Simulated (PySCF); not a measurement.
**How methods differ on the ionisation energy of Np⁷⁷⁺**

Np⁷⁷⁺ [Ne] 3s2 3p4 [3p1/2^2 3p3/2^2, M_J = 2] → Np⁷⁸⁺ [Ne] 3s2 3p3 [3p1/2^2 3p3/2^1, M_J = 3/2], as a difference of total energies. Computed with PySCF 2.14 in an even-tempered Gaussian basis (17 s from 31 bohr⁻², ratio 2.4; 15 p from 40 bohr⁻², ratio 2.4; 4 d from 140 bohr⁻², ratio 2.6; 4 f from 200 bohr⁻², ratio 2.6), with the two-component X2C-1e Hamiltonian. Correlated levels: 1s2 frozen; the 50 highest virtual spinors dropped. "Screened" scales the spin-orbit matrix elements by Boettger's factors to mimic the two-electron term; Breit and QED terms are absent.

```csv
method,ionisation energy (eV)
GHF (spin-free),10583.6
GMP2 (spin-free),10585.1
GHF (screened spin-orbit),10311.3
GMP2 (screened spin-orbit),10312.0
```

Breit and QED terms and the two-electron picture change are absent.

The spin-free rows relax to the high-spin LS determinant and lack the spin-orbit shift.

The labels give the starting determinants; with spin-orbit coupling the two ends relaxed to ⟨J²⟩ = 6.00, ⟨L²⟩ = 3.41, ⟨S²⟩ = 1.46 and ⟨J²⟩ = 3.75, ⟨L²⟩ = 2.70, ⟨S²⟩ = 1.51.

For comparison: 10300 ± 120 eV (theoretical estimate listed by NIST; NIST Atomic Spectra Database, ionization energies).
